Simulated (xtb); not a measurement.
xtb input (GFN2-xTB):

```bash
xtb mol.xyz --gfn 2 --sp --chrg 1 --uhf 0
```
mol.xyz:
```
3

Sb     0.28375404     0.11655380     0.10060683
F     -0.91931721     0.71699329    -1.17294688
F     -0.68862232    -1.37746481     0.60284152
```

Output:

```
-----------------------------------------------------------
     |                   =====================                   |
     |                           x T B                           |
     |                   =====================                   |
     |                         S. Grimme                         |
     |          Mulliken Center for Theoretical Chemistry        |
     |                    University of Bonn                     |
      -----------------------------------------------------------

   xtb is free software: you can redistribute it and/or modify it under
   the terms of the GNU Lesser General Public License as published by
   the Free Software Foundation, either version 3 of the License, or
   (at your option) any later version.

   xtb is distributed in the hope that it will be useful,
   but WITHOUT ANY WARRANTY; without even the implied warranty of
   MERCHANTABILITY or FITNESS FOR A PARTICULAR PURPOSE.  See the
   GNU Lesser General Public License for more details.

   Cite this work as:
   * C. Bannwarth, E. Caldeweyher, S. Ehlert, A. Hansen, P. Pracht,
     J. Seibert, S. Spicher, S. Grimme, WIREs Comput. Mol. Sci., 2020, 11,
     e01493. DOI: 10.1002/wcms.1493

   for GFN2-xTB:
   * C. Bannwarth, S. Ehlert and S. Grimme., J. Chem. Theory Comput., 2019,
     15, 1652-1671. DOI: 10.1021/acs.jctc.8b01176
   for GFN1-xTB:
   * S. Grimme, C. Bannwarth, P. Shushkov, J. Chem. Theory Comput., 2017,
     13, 1989-2009. DOI: 10.1021/acs.jctc.7b00118
   for GFN0-xTB:
   * P. Pracht, E. Caldeweyher, S. Ehlert, S. Grimme, ChemRxiv, 2019, preprint.
     DOI: 10.26434/chemrxiv.8326202.v1
   for GFN-FF:
   * S. Spicher and S. Grimme, Angew. Chem. Int. Ed., 2020, 59, 15665-15673.
     DOI: 10.1002/anie.202004239

   for ALPB and GBSA implicit solvation:
   * S. Ehlert, M. Stahn, S. Spicher, S. Grimme, J. Chem. Theory Comput.,
     2021, 17, 4250-4261. DOI: 10.1021/acs.jctc.1c00471

   for ddCOSMO and CPCM-X implicit solvation:
   * M. Stahn, S. Ehlert, S. Grimme, J. Phys. Chem. A,
     2023, XX, XXXX-XXXX. DOI: 10.1021/acs.jpca.3c04382

   for DFT-D4:
   * E. Caldeweyher, C. Bannwarth and S. Grimme, J. Chem. Phys., 2017,
     147, 034112. DOI: 10.1063/1.4993215
   * E. Caldeweyher, S. Ehlert, A. Hansen, H. Neugebauer, S. Spicher,
     C. Bannwarth and S. Grimme, J. Chem. Phys., 2019, 150, 154122.
     DOI: 10.1063/1.5090222
   * E. Caldeweyher, J.-M. Mewes, S. Ehlert and S. Grimme, Phys. Chem. Chem. Phys.
     2020, 22, 8499-8512. DOI: 10.1039/D0CP00502A

   for sTDA-xTB:
   * S. Grimme and C. Bannwarth, J. Chem. Phys., 2016, 145, 054103.
     DOI: 10.1063/1.4959605

   in the mass-spec context:
   * V. Asgeirsson, C. Bauer and S. Grimme, Chem. Sci., 2017, 8, 4879.
[...]
         8        2.0000           -0.8081441             -21.9907
         9        2.0000           -0.8007868             -21.7905 (HOMO)
        10                         -0.6869061             -18.6917 (LUMO)
        11                         -0.5675956             -15.4451
        12                         -0.5102284             -13.8840
        13                         -0.3253243              -8.8525
        14                         -0.3171838              -8.6310
       ...                                ...                  ...
        17                          0.2284926               6.2176
      -------------------------------------------------------------
                  HL-Gap            0.1138807 Eh            3.0989 eV
             Fermi-level           -0.7438465 Eh          -20.2411 eV

 SCC (total)                   0 d,  0 h,  0 min,  0.004 sec
 SCC setup                      ...        0 min,  0.000 sec (  4.610%)
 Dispersion                     ...        0 min,  0.000 sec (  0.974%)
 classical contributions        ...        0 min,  0.000 sec (  0.646%)
 integral evaluation            ...        0 min,  0.001 sec ( 15.779%)
 iterations                     ...        0 min,  0.002 sec ( 56.220%)
 molecular gradient             ...        0 min,  0.001 sec ( 17.623%)
 printout                       ...        0 min,  0.000 sec (  3.788%)

         :::::::::::::::::::::::::::::::::::::::::::::::::::::
         ::                     SUMMARY                     ::
         :::::::::::::::::::::::::::::::::::::::::::::::::::::
         :: total energy             -11.226014034991 Eh    ::
         :: gradient norm              0.037257396967 Eh/a0 ::
         :: HOMO-LUMO gap              3.098851114240 eV    ::
         ::.................................................::
         :: SCC energy               -11.232346518923 Eh    ::
         :: -> isotropic ES            0.219362598014 Eh    ::
         :: -> anisotropic ES          0.003073663728 Eh    ::
         :: -> anisotropic XC         -0.006702189332 Eh    ::
         :: -> dispersion             -0.000907027158 Eh    ::
         :: repulsion energy           0.006332483932 Eh    ::
         :: add. restraining           0.000000000000 Eh    ::
         :: total charge               1.000000000000 e     ::
         :::::::::::::::::::::::::::::::::::::::::::::::::::::

           -------------------------------------------------
          |                Property Printout                |
           -------------------------------------------------

    * Orbital Energies and Occupations

         #    Occupation            Energy/Eh            Energy/eV
      -------------------------------------------------------------
         1        2.0000           -1.3411582             -36.4948
         2        2.0000           -1.1190197             -30.4501
         3        2.0000           -1.0567858             -28.7566
         4        2.0000           -0.8452004             -22.9991
         5        2.0000           -0.8340428             -22.6955
         6        2.0000           -0.8288081             -22.5530
         7        2.0000           -0.8126643             -22.1137
         8        2.0000           -0.8081441             -21.9907
         9        2.0000           -0.8007868             -21.7905 (HOMO)
        10                         -0.6869061             -18.6917 (LUMO)
        11                         -0.5675956             -15.4451
        12                         -0.5102284             -13.8840
Note: The following floating-point exceptions are signalling: IEEE_UNDERFLOW_FLAG IEEE_DENORMAL
normal termination of xtb
        13                         -0.3253243              -8.8525
        14                         -0.3171838              -8.6310
        15                         -0.2928605              -7.9691
        16                         -0.1090697              -2.9679
        17                          0.2284926               6.2176
      -------------------------------------------------------------
                  HL-Gap            0.1138807 Eh            3.0989 eV
             Fermi-level           -0.7438465 Eh          -20.2411 eV

     #   Z          covCN         q      C6AA      α(0)
     1  51 Sb       1.444     1.005   363.243    37.592
     2   9 F        0.722    -0.002     9.389     3.619
     3   9 F        0.722    -0.002     9.389     3.619

 Mol. C6AA /au·bohr⁶  :        611.560716
 Mol. C8AA /au·bohr⁸  :      48654.850922
 Mol. α(0) /au        :         44.829426

Wiberg/Mayer (AO) data.
largest (>0.10) Wiberg bond orders for each atom

 ---------------------------------------------------------------------------
     #   Z sym  total        # sym  WBO       # sym  WBO       # sym  WBO
 ---------------------------------------------------------------------------
     1  51 Sb   2.989 --     2 F    1.495     3 F    1.495
     2   9 F    1.577 --     1 Sb   1.495
     3   9 F    1.577 --     1 Sb   1.495
 ---------------------------------------------------------------------------

Topologies differ in total number of bonds
Writing topology from bond orders to xtbtopo.mol

molecular dipole:
                 x           y           z       tot (Debye)
 q only:        0.546       0.224       0.193
   full:        1.076       0.442       0.382       3.112
molecular quadrupole (traceless):
                xx          xy          yy          xz          yz          zz
 q only:        0.252       0.174      -0.121       0.146       0.084      -0.131
  q+dip:        0.749       0.240      -0.510       0.016       0.904      -0.239
   full:        0.080      -1.050      -0.639      -1.607       2.634       0.559

           -------------------------------------------------
          | TOTAL ENERGY              -11.226014034991 Eh   |
          | GRADIENT NORM               0.037257396967 Eh/α |
          | HOMO-LUMO GAP               3.098851114240 eV   |
           -------------------------------------------------

------------------------------------------------------------------------
------------------------------------------------------------------------
 total:
 SCF:
```
